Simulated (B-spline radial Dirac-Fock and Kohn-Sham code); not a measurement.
# Photoelectron lines of Bh³⁺ at 167 eV

System: bohrium as Bh³⁺, configuration 1s2 2s2 2p6 3s2 3p6 3d10 4s2 4p6 4d10 4f14 5s2 5p6 5d10 5f14 6s2 6p6 6d4 (predicted ground configuration).

Model: the independent-particle Dirac-Slater model, thresholds from Dirac-Fock. Program: a B-spline atomic structure program. The asymmetry parameter β is from the dipole term alone. Kinetic energies are from the vacuum level. Open shells are spread statistically over j, without multiplet splitting.

The last column is dσ/dΩ = σ/(4π) · [1 − (β/2) P₂(cos θ)] at θ = 90° from the beam of unpolarised light.

| subshell | electrons | binding (eV) | kinetic (eV) | σ (kb) | β | dσ/dΩ (kb/sr) |
| --- | --- | --- | --- | --- | --- | --- |
| 5f5/2 | 6 | 74.33 | 92.67 | 5840 | 0.50 | 522 |
| 5f7/2 | 8 | 70.33 | 96.67 | 6660 | 0.58 | 607 |
| 6s | 2 | 138.3 | 28.70 | 110 | -0.61 | 7.40 |
| 6p1/2 | 2 | 103.0 | 63.97 | 311 | 1.70 | 35.3 |
| 6p3/2 | 4 | 73.80 | 93.20 | 171 | -0.10 | 13.3 |
| 6d3/2 | 1.6 | 36.04 | 131.0 | 30.9 | 1.82 | 3.57 |
| 6d5/2 | 2.4 | 34.27 | 132.7 | 35.7 | 1.45 | 3.87 |

Branching ratios of the spin-orbit partners (statistical value in brackets): 5f 1.14 (1.33), 6p 0.55 (2.00), 6d 1.16 (1.50).

At such low photon energies correlation between channels can change these cross sections by tens of per cent.

Run: 9.8 s of CPU time on 1 thread of Intel(R) Xeon(R) Platinum 8488C (shared host), peak memory 0.51 GiB.

Values without a named source are computed, but for edge energies of neutral atoms, which are taken from tables.
